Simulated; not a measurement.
The numbers below are computed, except where a source is named.
Species: Gd. Configuration: [Xe] 4f7 5d1 6s2. Code: a radial shooting solver on a logarithmic mesh with Libxc functionals. Model: scalar-relativistic Kohn-Sham, PBE, spin-unpolarised, spherical densities, point nucleus.

Unscreened Slater integrals over Kohn-Sham orbitals (hartree).

integral,value
"F0(5d,5d)",0.32288
"F2(5d,5d)",0.15702
"F4(5d,5d)",0.10031
"F0(5d,6s)",0.25586
"G2(5d,6s)",0.086219
"F0(5d,4f)",0.43320
"F2(5d,4f)",0.096718
"F4(5d,4f)",0.046118
"G1(5d,4f)",0.048226
"G3(5d,4f)",0.036910
"G5(5d,4f)",0.027599
"F0(5d,5p)",0.40169
"F2(5d,5p)",0.17394
"G1(5d,5p)",0.19362
"G3(5d,5p)",0.11781
"F0(6s,6s)",0.22627
"F0(6s,4f)",0.29603
"G3(6s,4f)",0.0095374
"F0(6s,5p)",0.28429
"G1(6s,5p)",0.019541
"F0(4f,4f)",1.0821
"F2(4f,4f)",0.50592
"F4(4f,4f)",0.31582
"F6(4f,4f)",0.22677
"F0(4f,5p)",0.69074
"F2(4f,5p)",0.24014
"G2(4f,5p)",0.12890
"G4(4f,5p)",0.098517
"F0(5p,5p)",0.57743
"F2(5p,5p)",0.31027

Derived for the open shells (J is the average intra-shell exchange parameter used in DFT+U). 4f: F4/F2 = 0.624, F6/F2 = 0.448, J = (286 F2 + 195 F4 + 250 F6)/6435 = 0.04087 hartree. 5d: Racah B = F2/49 - 5 F4/441 = 0.002067 hartree, C = 35 F4/441 = 0.007961 hartree, C/B = 3.85, F4/F2 = 0.639, J = (F2 + F4)/14 = 0.01838 hartree.

Run time: the calculation behind this needed 0.19 s of wall time on one thread (processor not recorded).
